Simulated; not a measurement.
Input (PBE0/def2-TZVP):

Input:
```yaml
crystal:
  periodic: [false, false, false]
  atoms:
    - {symbol: Si, position_ang: [0.00714127, 1.04995696, 0.80957954]}
    - {symbol: H, position_ang: [-0.41840924, 1.86076314, -0.40814884]}
    - {symbol: Si, position_ang: [0.01975272, -0.90056355, -0.58375403]}
    - {symbol: H, position_ang: [0.97687736, -0.69981080, -1.70695297]}
    - {symbol: H, position_ang: [-1.33626862, -1.10126450, -1.16589692]}
    - {symbol: H, position_ang: [0.40128468, -2.15119550, 0.11944169]}
basis:
  gaussian:
    orbitals: def2-TZVP
hamiltonian:
  xc: {name: PBE0}
relax: {f_tol: 0.003, max_steps: 100}
```

End of the output:

```
712 factors; their error is unknown
mean field: 0.26 GiB planned
mean field -15811.75063876 eV, -581.0711183850 hartree, gradient 1.0e-5 eV, S^2 0.000000; 0 other end points of the search recorded, 0 dependent functions left out
the calculation of the forces begins
reference -15811.75066778 eV, -581.0711194512 hartree; 16, 16 occupied and 82, 82 virtual orbitals, 712 factors
relax step   3: F+E_penalty+E_count = -15811.75063876 eV  Δ(F+E_penalty+E_count) = -1.893e-4 eV  max|allowed force component| = 1.365e-2 eV/Å  Δτ_max = 0.0079 Å  (23 SCF iters, accepted)
these checks for a lower state are left out or cut short: starts, cluster_reference, orbital_swaps, neighbouring_geometries, increment
integrals: 0.03 GiB planned
712 factors; their error is unknown
mean field: 0.26 GiB planned
mean field evaluation 32: about -15811.7507 eV, gradient 8.1e-5 eV
mean field -15811.75066337 eV, -581.0711192894 hartree, gradient 8.1e-5 eV, S^2 0.000000; 0 other end points of the search recorded, 0 dependent functions left out
the calculation of the forces begins
reference -15811.75069238 eV, -581.0711203556 hartree; 16, 16 occupied and 82, 82 virtual orbitals, 712 factors
relax step   4: F+E_penalty+E_count = -15811.75066337 eV  Δ(F+E_penalty+E_count) = -2.461e-5 eV  max|allowed force component| = 6.139e-3 eV/Å  Δτ_max = 0.0020 Å  (20 SCF iters, accepted)
these checks for a lower state are left out or cut short: starts, cluster_reference, orbital_swaps, neighbouring_geometries, increment
integrals: 0.03 GiB planned
712 factors; their error is unknown
mean field: 0.26 GiB planned
mean field -15811.75067750 eV, -581.0711198085 hartree, gradient 2.5e-5 eV, S^2 0.000000; 0 other end points of the search recorded, 0 dependent functions left out
the calculation of the forces begins
reference -15811.75070650 eV, -581.0711208742 hartree; 16, 16 occupied and 82, 82 virtual orbitals, 712 factors
relax step   5: F+E_penalty+E_count = -15811.75067750 eV  Δ(F+E_penalty+E_count) = -1.412e-5 eV  max|allowed force component| = 5.206e-3 eV/Å  Δτ_max = 0.0034 Å  (21 SCF iters, accepted)
these checks for a lower state are left out or cut short: starts, cluster_reference, orbital_swaps, neighbouring_geometries, increment
integrals: 0.03 GiB planned
712 factors; their error is unknown
mean field: 0.26 GiB planned
mean field -15811.75067969 eV, -581.0711198892 hartree, gradient 3.4e-5 eV, S^2 0.000000; 0 other end points of the search recorded, 0 dependent functions left out
the calculation of the forces begins
reference -15811.75070869 eV, -581.0711209548 hartree; 16, 16 occupied and 82, 82 virtual orbitals, 712 factors
relax step   6: F+E_penalty+E_count = -15811.75067969 eV  Δ(F+E_penalty+E_count) = -2.195e-6 eV  max|allowed force component| = 3.964e-4 eV/Å  Δτ_max = 0.0009 Å  (19 SCF iters, accepted)
integrals: 0.03 GiB planned
712 factors; their error is unknown
mean field: 0.26 GiB planned
mean field -15811.75067969 eV, -581.0711198892 hartree, gradient 3.4e-5 eV, S^2 0.000000; 1 other end points of the search recorded, 0 dependent functions left out
the calculation of the forces begins
reference -15811.75070869 eV, -581.0711209548 hartree; 16, 16 occupied and 82, 82 virtual orbitals, 712 factors
Total energy: -15811.75070869 eV, -581.0711209548 hartree
Atom 0 at     0.007909     1.045092     0.809251 Å, force    -0.000052     0.000110    -0.000140 eV/Å
Atom 1 at    -0.418256     1.842461    -0.421073 Å, force     0.000075    -0.000244     0.000139 eV/Å
Atom 2 at     0.020631    -0.896174    -0.576741 Å, force    -0.000113     0.000396    -0.000191 eV/Å
Atom 3 at     0.978441    -0.687253    -1.703754 Å, force     0.000053    -0.000001     0.000025 eV/Å
Atom 4 at    -1.340227    -1.089665    -1.161406 Å, force    -0.000034    -0.000016     0.000045 eV/Å
Atom 5 at     0.401879    -2.156576     0.117993 Å, force     0.000071    -0.000245     0.000121 eV/Å
Dipole moment:    -0.007201     0.042397     0.000670 e Å
```
